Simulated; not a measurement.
Input (RI-MP2/cc-pVQZ):
A basis named .json is the Basis Set Exchange file of that set.

Input:
```yaml
crystal:
  periodic: [false, false, false]
  atoms:
    - {symbol: O, position_ang: [-1.26086241, -0.78307349, -0.05683635]}
    - {symbol: B, position_ang: [-0.17650904, -0.10962302, -0.00795656]}
    - {symbol: O, position_ang: [-0.11286221, 1.35319323, 0.00031994]}
    - {symbol: O, position_ang: [1.16142137, -0.70197318, 0.04694635]}
    - {symbol: H, position_ang: [0.74460991, 1.66252637, 0.30457658]}
    - {symbol: H, position_ang: [1.83636129, -0.05958372, -0.18823320]}
basis:
  gaussian:
    orbitals: cc-pVQZ
    fitting: {mean_field: def2-universal-jkfit, correlation: cc-pVQZ-RIFIT.json}
total_charge: -1
magnetization: {spin_polarized: false}
correlation: {method: mp2, electrons: outside_noble_gas}
```

Output:

```
Functional definition: HF
integrals: 0.26 GiB planned
342 factors; integrals over basis functions are off by at most 2.2e0 eV
mean field: 0.63 GiB planned
mean field evaluation 1: about -6818.6323 eV, gradient 3.9e1 eV
mean field evaluation 2: about -6820.8048 eV, gradient 2.6e1 eV
mean field evaluation 4: about -6821.8766 eV, gradient 1.4e0 eV
mean field evaluation 8: about -6821.8824 eV, gradient 1.2e-6 eV
mean field -6821.88240024 eV, -250.6995541710 hartree, gradient 1.2e-6 eV, S^2 0.000000; 0 other end points of the search recorded, 0 dependent functions left out
4 core orbitals not correlated
638 factors; their error is unknown
reference -6821.88240024 eV, -250.6995541710 hartree; 12, 12 occupied and 264, 264 virtual orbitals, 638 factors
second order -24.54759708 eV of doubles, -0.00000000 eV of singles
Total energy: -6846.42999732 eV, -251.6016617246 hartree
```

It need not be the lowest isomer of its formula. Whether it binds its extra electron was not tested at this geometry.
